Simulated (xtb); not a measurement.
The aim was a calculation of H$_{2}$Sb, charge +1, singlet, geometry from GFN2-xTB (a state made from the parent by changing its charge), atoms displaced at random by about 0.06 Å a coordinate with GFN2-xTB (xtb).

Input for xtb:
```
$ xtb mol.xyz --gfn 2 --chrg 1 --uhf 0 --ohess --iterations 3 --json

# file mol.xyz
3

Sb    -0.02459585     0.03165429    -0.11036430
H     -1.16472924    -1.18963864     0.01398205
H      1.06721550    -1.24757162    -0.12819119
```

What the program printed (banner, timings and long lists left out):

```
          :  electronic temp.          300.0000000     K    :
          :  accuracy                    1.0000000          :
          :  -> integral cutoff          0.2500000E+02      :
          :  -> integral neglect         0.1000000E-07      :
          :  -> SCF convergence          0.1000000E-05 Eh   :
          :  -> wf. convergence          0.1000000E-03 e    :
          :  Broyden damping             0.4000000          :
          :  net charge                          1          :
          :  unpaired electrons                  0          :
          ...................................................

 iter      E             dE          RMSdq      gap      omega  full diag
   1     -2.7370728 -0.273707E+01  0.325E+01    1.71       0.0  T
   2     -2.7428641 -0.579129E-02  0.184E+01    2.13       1.0  T
   3     -2.7425359  0.328257E-03  0.282E+00    2.13       1.0  T

   *** convergence criteria cannot be satisfied within 3 iterations ***

         #    Occupation            Energy/Eh            Energy/eV
      -------------------------------------------------------------
         1        2.0000           -1.2140056             -33.0348
         2        2.0000           -0.6997339             -19.0407
         3        2.0000           -0.6894779             -18.7616 (HOMO)
         4                         -0.6113205             -16.6349 (LUMO)
         5                         -0.5020115             -13.6604
         6                         -0.3987902             -10.8516
         7                         -0.3364930              -9.1564
ERROR STOP

Error termination. Backtrace:
         8                         -0.3163240              -8.6076
       ...                                ...                  ...
        11                          0.2356108               6.4113
      -------------------------------------------------------------
                  HL-Gap            0.0781574 Eh            2.1268 eV
             Fermi-level           -0.6503992 Eh          -17.6983 eV

########################################################################
[ERROR] Program stopped due to fatal error
-3- Single point calculation terminated
-2- xtb_calculator_singlepoint: Electronic structure method terminated
-1- scf: Self consistent charge iterator did not converge
########################################################################

abnormal termination of xtb
```

Problem. What went wrong, and how is it mended?

Solution. --iterations 3 is too few SCF cycles. The run doesn't converge: `-1- scf: Self consistent charge iterator did not converge`. Mend: leave the default.
```diff
-$ xtb mol.xyz --gfn 2 --chrg 1 --uhf 0 --ohess --iterations 3 --json
+$ xtb mol.xyz --gfn 2 --chrg 1 --uhf 0 --ohess --json
```
The mended run converges to -2.73724 Eh.
